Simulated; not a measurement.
Reaction (formal exchange of groups at a C–C bond): `FC(F)C(Cl)Cl` + `[CH3][AlH2]` → `[AlH2][CH2]C(Cl)Cl` + `FCF`

Gas-phase electronic energies from the program, PBE0-D4/def2-TZVP geometries. CCSD(T)/CBS is the MP2 limit (def2-TZVPP, def2-QZVPP) plus CCSD(T) − MP2 in def2-TZVPP, frozen cores. This one scheme is used for every species. Functionals use def2-TZVPP. B3LYP here is the variant with VWN-RPA as its local correlation; programs differ in this. Each species was taken in one conformer, which may not be the lowest. Close contacts that the SMILES don't draw, and that count in the energies: Cl···Al 2.53 Å in `[AlH2][CH2]C(Cl)Cl`.

`FC(F)C(Cl)Cl`:

```xyz
8

F     0.539    0.776   -1.516
C     0.610   -0.105   -0.497
F     1.777    0.110    0.143
C    -0.543    0.154    0.467
Cl   -0.414   -0.939    1.841
Cl   -2.073   -0.047   -0.382
H     0.594   -1.124   -0.894
H    -0.490    1.176    0.837
```

`[CH3][AlH2]`:

Z-matrix (Å, degrees):
```
C
Al 1 1.950
H 1 1.093 2 112.5
H 1 1.093 2 112.6 3 123.1
H 1 1.097 2 109.5 3 -118.4
H 2 1.590 1 120.6 3 29.8
H 2 1.590 1 120.6 3 -151.5
```

`[AlH2][CH2]C(Cl)Cl`:

Cartesian coordinates in Å:
```
Al -0.903 1.138 -0.611
C 0.507 -0.283 -0.640
C 0.339 -0.811 0.741
Cl 1.755 -1.535 1.515
Cl -0.227 0.624 1.776
H -2.416 0.657 -0.632
H -0.493 2.643 -0.888
H 0.427 -1.097 -1.363
H 1.487 0.188 -0.745
H -0.476 -1.522 0.848
```

`FCF`:

```xyz
5

F     1.117    0.003   -0.684
C    -0.003   -0.013    0.073
F    -1.065    0.242   -0.722
H    -0.119   -1.009    0.508
H     0.071    0.777    0.826
```

| level | ΔE (kJ/mol) |
| --- | --- |
| PBE0-D4 | -21.0 |
| ωB97M-V | -14.7 |
| B3LYP | -12.6 |
| MP2/def2-TZVPP | -20.2 |
| SCS-MP2/def2-TZVPP | -17.1 |
| HF/def2-QZVPP | -2.7 |
| SCS-MP2/def2-QZVPP | -17.4 |
| MP2/CBS(def2) | -20.5 |

(1) What does CCSD(T)/CBS give? (An estimate is asked.)

Largest T1 diagnostic among the species: 0.011.

Results:

(1) The calculation gave: -16.6 kJ/mol. The listed levels differ from it by -4.4, 1.9, 4.0, -3.6, -0.5, 13.9, -0.8, -3.9 kJ/mol.

In def2-TZVPP, CCSD(T) changes the Hartree–Fock value by −14.1 kJ/mol (the triples alone add −3.6 kJ/mol) and MP2 changes it by −18.0 kJ/mol. The D4 term adds −5.5 kJ/mol with B3LYP and −2.9 kJ/mol with PBE0; it sums over pairs of atoms, weighted by their polarisabilities, and B3LYP, whose exchange is more repulsive, gets the larger term.

CCSD(T)/CBS has its own doubt, a few kJ/mol and more with outer-core shells, so smaller differences from it don't rank the levels.

Wall times of runs on species here (5 to 10 atoms): PBE0-D4/def2-TZVPP single point (4 runs), 0.45 to 4 s each on 2 to 4 threads; B97M-V/def2-TZVPP single point (3 runs), 1.3 to 9 s each on 2 to 4 threads; PBE0-D4/def2-TZVP relaxation (4 runs), 2.4 to 40 s each on 2 to 4 threads; MP2/def2-QZVPP single point (2 runs), 18 to 24 s each on 4 threads; CCSD(T)/def2-TZVPP single point (4 runs), 2.5 s to 2.9 min each on 2 to 4 threads; CCSD(T)/def2-QZVPP single point (2 runs), 17 s to 6.2 min each on 2 threads. The processor was Arm Neoverse V1 (where recorded). Some hosts were shared, so the times are rough. The program was a development build.
